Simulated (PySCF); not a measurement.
Isomers of C4H11ClOSi2.

All values: PBE0/pcSseg-1 (PySCF) at GFN2-xTB geometries, gas phase, one conformer each.

Question: Rank by the highest Hirshfeld charge on any atom, lowest value first.
A. `[O:1]=[C:2]([CH2:3][CH2:4][SiH3:5])[SiH2:6][CH2:7][Cl:8]` with O1–C2–C3–C4 -20°, C2–C3–C4–Si5 44°, O1–C2–Si6–C7 36°, C2–Si6–C7–Cl8 -178°
B. `[CH3:1][CH2:2][Si@@H:3]1[CH2:4][C@H:5]([Cl:6])[SiH2:7][O:8]1` with C1–C2–Si3–C4 -74°, C2–Si3–C4–C5 -144°, Si3–C4–C5–Cl6 158°, C4–C5–Si7–O8 -27°, C5–Si7–O8–Si3 7°
C. `[SiH3:1][O:2][CH2:3][SiH2:4][CH2:5]/[CH:6]=[CH:7]/[Cl:8]` with Si1–O2–C3–Si4 179°, O2–C3–Si4–C5 -58°, C3–Si4–C5–C6 179°, Si4–C5–C6–C7 -105°
D. `[CH2:1]=[C:2]([Cl:3])[CH2:4][CH2:5][SiH2:6][SiH2:7][OH:8]` with C1–C2–C4–C5 106°, C2–C4–C5–Si6 -65°, C4–C5–Si6–Si7 -58°, C5–Si6–Si7–O8 70°, Si6–Si7–O8–H 177°
E. `[CH3:1][C:2](=[O:3])[Si@@H:4]([CH3:5])[SiH2:6][CH2:7][Cl:8]` with C1–C2–Si4–C5 -31°, C2–Si4–Si6–C7 139°, Si4–Si6–C7–Cl8 54°
F. `[O:1]=[C:2]([CH2:3][CH2:4][SiH3:5])[CH2:6][SiH2:7][Cl:8]` with O1–C2–C3–C4 16°, C2–C3–C4–Si5 -44°, O1–C2–C6–Si7 74°, C2–C6–Si7–Cl8 65°

Answer: E (+0.264 e), D (+0.311 e), A (+0.333 e), F (+0.366 e), C (+0.382 e), B (+0.431 e).

Question: Rank by the highest IAO charge on any atom, highest value first.
A. `[CH2:1]=[C:2]([Cl:3])[CH2:4][CH2:5][SiH2:6][SiH2:7][OH:8]` with C1–C2–C4–C5 106°, C2–C4–C5–Si6 -65°, C4–C5–Si6–Si7 -58°, C5–Si6–Si7–O8 70°, Si6–Si7–O8–H 177°
B. `[CH3:1][C:2]([CH3:3])([CH:4]=[O:5])[SiH2:6][SiH2:7][Cl:8]` with C1–C2–C4–O5 -175°, C1–C2–Si6–Si7 -174°, C2–Si6–Si7–Cl8 100°
C. `[CH3:1][CH2:2][Si@@H:3]1[CH2:4][C@H:5]([Cl:6])[SiH2:7][O:8]1` with C1–C2–Si3–C4 -74°, C2–Si3–C4–C5 -144°, Si3–C4–C5–Cl6 158°, C4–C5–Si7–O8 -27°, C5–Si7–O8–Si3 7°
D. `[O:1]=[C:2]([CH2:3][CH2:4][SiH3:5])[CH2:6][SiH2:7][Cl:8]` with O1–C2–C3–C4 16°, C2–C3–C4–Si5 -44°, O1–C2–C6–Si7 74°, C2–C6–Si7–Cl8 65°
E. `[SiH3:1][O:2][CH2:3][SiH2:4][CH2:5]/[CH:6]=[CH:7]/[Cl:8]` with Si1–O2–C3–Si4 179°, O2–C3–Si4–C5 -58°, C3–Si4–C5–C6 179°, Si4–C5–C6–C7 -105°
F. `[CH3:1][O:2][SiH2:3]/[CH:4]=[C:5](\[CH3:6])[SiH2:7][Cl:8]` with C1–O2–Si3–C4 178°, O2–Si3–C4–C5 65°, C4–C5–Si7–Cl8 -124°

Answer: C (+1.128 e), F (+0.989 e), E (+0.879 e), D (+0.824 e), A (+0.721 e), B (+0.530 e).

Question: Rank by HOMO energy, lowest first.
A. `[O:1]=[C:2]([CH2:3][CH2:4][SiH3:5])[SiH2:6][CH2:7][Cl:8]` with O1–C2–C3–C4 -20°, C2–C3–C4–Si5 44°, O1–C2–Si6–C7 36°, C2–Si6–C7–Cl8 -178°
B. `[CH3:1][C:2]([CH3:3])([CH:4]=[O:5])[SiH2:6][SiH2:7][Cl:8]` with C1–C2–C4–O5 -175°, C1–C2–Si6–Si7 -174°, C2–Si6–Si7–Cl8 100°
C. `[SiH3:1][O:2][CH2:3][SiH2:4][CH2:5]/[CH:6]=[CH:7]/[Cl:8]` with Si1–O2–C3–Si4 179°, O2–C3–Si4–C5 -58°, C3–Si4–C5–C6 179°, Si4–C5–C6–C7 -105°
D. `[CH3:1][O:2][SiH2:3]/[CH:4]=[C:5](\[CH3:6])[SiH2:7][Cl:8]` with C1–O2–Si3–C4 178°, O2–Si3–C4–C5 65°, C4–C5–Si7–Cl8 -124°
E. `[CH3:1][C:2](=[O:3])[Si@@H:4]([CH3:5])[SiH2:6][CH2:7][Cl:8]` with C1–C2–Si4–C5 -31°, C2–Si4–Si6–C7 139°, Si4–Si6–C7–Cl8 54°

Answer: D (-7.88 eV), B (-7.48 eV), A (-7.29 eV), C (-6.88 eV), E (-6.72 eV).

All values together:

```
                      SMILES  μ (D)  HOMO (eV)  LUMO (eV)  lowest IAO charge (e)  highest IAO charge (e)  lowest Hirshfeld charge (e)  highest Hirshfeld charge (e)
    CC(C)(C=O)[SiH2][SiH2]Cl   3.81      -7.48      -1.25             -0.419 (C)             +0.530 (Si)                   -0.205 (O)                   +0.248 (Si)
    CO[SiH2]/C=C(\C)[SiH2]Cl   2.36      -7.88      -1.08             -0.640 (O)             +0.989 (Si)                   -0.226 (O)                   +0.391 (Si)
      C=C(Cl)CC[SiH2][SiH2]O   2.80      -7.19      -0.37             -0.802 (O)             +0.721 (Si)                   -0.294 (O)                   +0.311 (Si)
      O=C(CC[SiH3])C[SiH2]Cl   3.84      -7.57      -0.97             -0.595 (C)             +0.824 (Si)                   -0.177 (O)                   +0.366 (Si)
      [SiH3]OC[SiH2]C/C=C/Cl   2.97      -6.88      -0.09             -0.649 (O)             +0.879 (Si)                   -0.223 (O)                   +0.382 (Si)
      O=C(CC[SiH3])[SiH2]CCl   2.50      -7.29      -1.77             -0.539 (C)             +0.714 (Si)                   -0.158 (C)                   +0.333 (Si)
   CC(=O)[Si@@H](C)[SiH2]CCl   2.26      -6.72      -1.12             -0.704 (C)             +0.549 (Si)                   -0.229 (O)                   +0.264 (Si)
CC[Si@@H]1C[C@H](Cl)[SiH2]O1   1.93      -7.78       0.01             -0.890 (O)             +1.128 (Si)                   -0.318 (O)                   +0.431 (Si)
```

Conformers: `[CH3:1][C:2]([CH3:3])([CH:4]=[O:5])[SiH2:6][SiH2:7][Cl:8]` with C1–C2–C4–O5 -175°, C1–C2–Si6–Si7 -174°, C2–Si6–Si7–Cl8 100°; `[CH3:1][O:2][SiH2:3]/[CH:4]=[C:5](\[CH3:6])[SiH2:7][Cl:8]` with C1–O2–Si3–C4 178°, O2–Si3–C4–C5 65°, C4–C5–Si7–Cl8 -124°; `[CH2:1]=[C:2]([Cl:3])[CH2:4][CH2:5][SiH2:6][SiH2:7][OH:8]` with C1–C2–C4–C5 106°, C2–C4–C5–Si6 -65°, C4–C5–Si6–Si7 -58°, C5–Si6–Si7–O8 70°, Si6–Si7–O8–H 177°; `[O:1]=[C:2]([CH2:3][CH2:4][SiH3:5])[CH2:6][SiH2:7][Cl:8]` with O1–C2–C3–C4 16°, C2–C3–C4–Si5 -44°, O1–C2–C6–Si7 74°, C2–C6–Si7–Cl8 65°; `[SiH3:1][O:2][CH2:3][SiH2:4][CH2:5]/[CH:6]=[CH:7]/[Cl:8]` with Si1–O2–C3–Si4 179°, O2–C3–Si4–C5 -58°, C3–Si4–C5–C6 179°, Si4–C5–C6–C7 -105°; `[O:1]=[C:2]([CH2:3][CH2:4][SiH3:5])[SiH2:6][CH2:7][Cl:8]` with O1–C2–C3–C4 -20°, C2–C3–C4–Si5 44°, O1–C2–Si6–C7 36°, C2–Si6–C7–Cl8 -178°; `[CH3:1][C:2](=[O:3])[Si@@H:4]([CH3:5])[SiH2:6][CH2:7][Cl:8]` with C1–C2–Si4–C5 -31°, C2–Si4–Si6–C7 139°, Si4–Si6–C7–Cl8 54°; `[CH3:1][CH2:2][Si@@H:3]1[CH2:4][C@H:5]([Cl:6])[SiH2:7][O:8]1` with C1–C2–Si3–C4 -74°, C2–Si3–C4–C5 -144°, Si3–C4–C5–Cl6 158°, C4–C5–Si7–O8 -27°, C5–Si7–O8–Si3 7°.

Cost: 8 timed runs behind this (PBE0/pcSseg-1 NMR shielding; inputs of 19 atoms) took 38 s to 1.8 min of wall time each (median 63 s), on one thread of various Arm Neoverse and Intel Xeon processors. The hosts were shared, so the times are rough.
